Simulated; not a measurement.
Cf II, 97 electrons, occupied as [Rn] 5f10 7s1. All-electron calculation, scalar-relativistic Kohn-Sham, PBE, spin-unpolarised, spherical densities, finite nucleus; Fermi nuclear charge, rms radius 5.84 fm (estimated from 0.836 A^(1/3) + 0.57 fm). Program: a radial shooting solver on a logarithmic mesh with Libxc functionals.

Normalised radial functions P(r) = r R(r), r in bohr:

r,5s
0.001328,0.2182
0.001828,0.2555
0.002518,0.2906
0.00344,0.3160
0.004737,0.3224
0.006524,0.2933
0.008984,0.2106
0.01227,0.0653
0.0169,-0.1437
0.02328,-0.3626
0.03206,-0.4776
0.04379,-0.3478
0.06031,0.0843
0.08305,0.5752
0.1144,0.5808
0.1563,-0.1447
0.2152,-0.9130
0.2963,-0.5088
0.4081,0.8749
0.5575,1.5995
0.7678,1.0985
1.057,0.3586
1.456,0.0540
1.989,0.0035
2.739,0.0001
3.772,0.0000
5.195,0.0000
7.097,0.0000
9.774,0.0000

5s: eigenvalue -407.94 eV, 4 radial nodes at r = 0.0137, 0.0573, 0.149, 0.336 bohr, <r> = 0.589 bohr, 90 % of the charge inside 0.830 bohr.

Run time: the calculation behind this took 0.24 s (wall time) on one thread (processor not recorded).
